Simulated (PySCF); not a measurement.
**Solvent effects on NMR parameters**

Bonds (- single, = double, # triple, : aromatic): C1-Si2 1.867 Å, Si2-C3 1.867 Å, Si2-Cl4 2.085 Å. C1 carries H5, H6, H7; Si2 carries H8; C3 carries H9, H10, H11.

GIAO PBE0/pcSseg-1 in PySCF 2.14.0 with density-fitted response routines on one PBE0-D3(BJ)/def2-SVP conformer, non-relativistic, equivalent nuclei averaged. Solvents enter as an IEF-PCM continuum (cyclohexane with ε = 2.0, dichloromethane with ε = 8.9) around the gas-phase geometry. Shifts are referred to TMS computed in the same medium.

Gas phase, δ in ppm: C1/C3 2.6, Si2 20.8, H8 5.17, H5/H6/H7/H9/H10/H11 0.42. Dipole moment 2.39 D.

Q: How does each δ change in the continuum?

A: 
```tsv
atoms	environment	Δδ, cyclohexane	Δδ, dichloromethane
C1/C3	methyl carbon bonded to Si	+0.1	+0.3
Si2	silicon bonded to 2 C, Cl, H	+1.5	+3.1
H8	hydrogen on a silicon bonded to 2 C, Cl	-0.02	-0.04
H5/H6/H7/H9/H10/H11	hydrogen on a methyl carbon bonded to Si	+0.05	+0.11
```

Changes are relative to the gas phase. The dipole moment becomes 2.65 D in cyclohexane, 2.96 D in dichloromethane.

Q: Which nuclei move most (in ppm), and what does the model miss?

A: Si2 (silicon bonded to 2 C, Cl, H, +3.1 ppm) in dichloromethane. A continuum only polarises the solute; specific hydrogen bonds, the anisotropy of aromatic solvents and changes of geometry or conformer are outside it.

Time and hardware: 3 timed runs behind this (PBE0/pcSseg-1 NMR shielding; inputs of 11 atoms) needed 6.7 to 13 s of wall time each, on one thread of Intel Xeon Platinum 8375C (where recorded). Some hosts were shared, so the times are rough.
